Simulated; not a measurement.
Two members of one family (Series AlH2X), computed with an electronic-structure code in the gas phase. The two geometries come from different levels. Binding counts from free atoms in the multiplicity of their measured ground term, without zero-point energy. A dash marks a value that wasn't run or was left out as unsound. The structures are stationary points that may keep the symmetry of their start. Remarks come from the PBE and PBE0 runs and from stability tests at other levels; not every state was tested. HOMO above LUMO (over both spins in singlets and doublets, within one spin in higher multiplets; at PBE or PBE0), or a gap under 0.15 eV within one spin, warns that the state may not be the lowest or that an electron is smeared out.

First: AlH2(NMe2) (singlet, charge 0, PBE0-D4/def2-SVP geometry).

```xyz
12

Al    0.574   -0.396   -1.728
H     0.086    0.562   -2.896
H     1.499   -1.673   -1.913
N     0.025   -0.015   -0.072
C     0.383   -0.796    1.087
C    -0.825    1.105    0.251
H     0.929   -0.193    1.838
H     1.028   -1.644    0.807
H    -0.510   -1.211    1.598
H    -1.077    1.681   -0.653
H    -1.776    0.781    0.718
H    -0.337    1.800    0.964
```

| level | HOMO (eV) | LUMO (eV) | gap (eV) | vertical IE (eV) | vertical triplet (eV) | binding per atom (eV) |
| --- | --- | --- | --- | --- | --- | --- |
| PBE-D4/def2-TZVP | -5.27 | -1.52 | 3.74 | 8.41 | 3.99 | 3.63 |
| PBE-D4/def2-TZVPD | -5.28 | -1.56 | 3.73 | – | – | 3.63 |
| PBE0-D4/def2-TZVP | -6.45 | -0.79 | 5.67 | 8.40 | 4.02 | 3.58 |
| ωB97X-V/def2-TZVP | -8.80 | 1.06 | 9.86 | – | – | 3.60 |
| ωB97M-V/def2-TZVP | -8.73 | 0.78 | 9.51 | – | – | 3.60 |

Remarks: gap within one spin near zero at PBE or PBE0 (triplet).

Second: AlH2(iPr) (singlet, charge 0, r2SCAN-D4/def2-SVP geometry).

Cartesian coordinates in Å:
```
Al -0.543 0.980 1.547
H 0.061 2.428 1.833
H -1.418 0.260 2.670
C -0.269 0.127 -0.213
C -0.450 -1.398 -0.207
C 1.036 0.540 -0.909
H -1.107 0.554 -0.813
H -1.411 -1.706 0.236
H 0.347 -1.898 0.371
H -0.408 -1.816 -1.230
H 1.090 0.142 -1.939
H 1.151 1.635 -0.972
H 1.922 0.152 -0.375
```

Task: Estimate the same table for the second.

Result: 
```tsv
level	HOMO (eV)	LUMO (eV)	gap (eV)	vertical IE (eV)	vertical triplet (eV)	binding per atom (eV)
PBE-D4/def2-TZVP	-5.99	-2.15	3.84	8.98	3.87	3.70
PBE-D4/def2-TZVPD	-6.00	-2.17	3.83	–	–	3.70
PBE0-D4/def2-TZVP	-7.19	-1.37	5.81	9.18	4.12	3.67
ωB97X-V/def2-TZVP	-9.53	0.49	10.02	–	–	3.67
ωB97M-V/def2-TZVP	-9.39	0.17	9.56	–	–	3.67
```

Remarks: gap within one spin near zero at PBE or PBE0 (triplet).

Wall-clock times: PBE-D4/def2-TZVP single point (6 runs, 12 to 13 atoms), 0.95 to 3.2 s each; PBE-D4/def2-TZVPD single point (4 runs, 12 to 13 atoms), 1.1 to 9.5 s each; PBE0-D4/def2-TZVP single point (6 runs, 12 to 13 atoms), 1 to 3.4 s each; wB97X-V/def2-TZVP single point (2 runs, 12 to 13 atoms), 2.6 to 5.5 s each; wB97M-V/def2-TZVP single point (2 runs, 12 to 13 atoms), 2.7 to 6 s each; r2SCAN-D4/def2-SVP relaxation (13 atoms), 7 s; PBE0-D4/def2-SVP relaxation (12 atoms), 21 s. They ran on 4 threads of Arm Neoverse V1 or Intel Xeon 6975P-C. Launch command: `dft run in.yaml --threads 4 --pin off --events-out ev --progress --plain --max-ram 3916MiB`. The times give a sense of scale, and aren't a controlled comparison. The hosts were shared, and the program was a development build.
